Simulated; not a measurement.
All-electron atom: the rutherfordium ion Rf2+ in [Rn] 5f14 7s2. All-electron calculation, Dirac Kohn-Sham, PBEsol, spin-unpolarised, spherical densities, finite nucleus; Fermi nuclear charge, rms radius 5.95 fm (estimated from 0.836 A^(1/3) + 0.57 fm). Program: a radial shooting solver on a logarithmic mesh with Libxc functionals.

Unscreened Slater integrals over Kohn-Sham orbitals (eV). Large and small components are both included.

| integral | value |
|---|---|
| F0(7s1/2,7s1/2) | 8.6668 |
| F0(7s1/2,5f7/2) | 10.940 |
| G3(7s1/2,5f7/2) | 0.59323 |
| F0(7s1/2,5f5/2) | 10.968 |
| G3(7s1/2,5f5/2) | 0.56273 |
| F0(7s1/2,6p3/2) | 10.385 |
| G1(7s1/2,6p3/2) | 1.5309 |
| F0(5f7/2,5f7/2) | 25.966 |
| F2(5f7/2,5f7/2) | 12.920 |
| F4(5f7/2,5f7/2) | 8.4689 |
| F6(5f7/2,5f7/2) | 6.2339 |
| F0(5f7/2,5f5/2) | 26.346 |
| F2(5f7/2,5f5/2) | 13.116 |
| F4(5f7/2,5f5/2) | 8.6027 |
| G2(5f7/2,5f5/2) | 13.088 |
| G4(5f7/2,5f5/2) | 8.5878 |
| G6(5f7/2,5f5/2) | 6.3245 |
| F0(5f7/2,6p3/2) | 18.840 |
| F2(5f7/2,6p3/2) | 7.7017 |
| G2(5f7/2,6p3/2) | 4.3622 |
| G4(5f7/2,6p3/2) | 3.3094 |
| F0(5f5/2,5f5/2) | 26.743 |
| F2(5f5/2,5f5/2) | 13.333 |
| F4(5f5/2,5f5/2) | 8.7545 |
| F0(5f5/2,6p3/2) | 18.966 |
| F2(5f5/2,6p3/2) | 7.5872 |
| G2(5f5/2,6p3/2) | 4.1061 |
| G4(5f5/2,6p3/2) | 3.1452 |
| F0(6p3/2,6p3/2) | 16.174 |
| F2(6p3/2,6p3/2) | 8.8494 |

The calculation behind this took 0.27 s on one thread (processor not recorded).
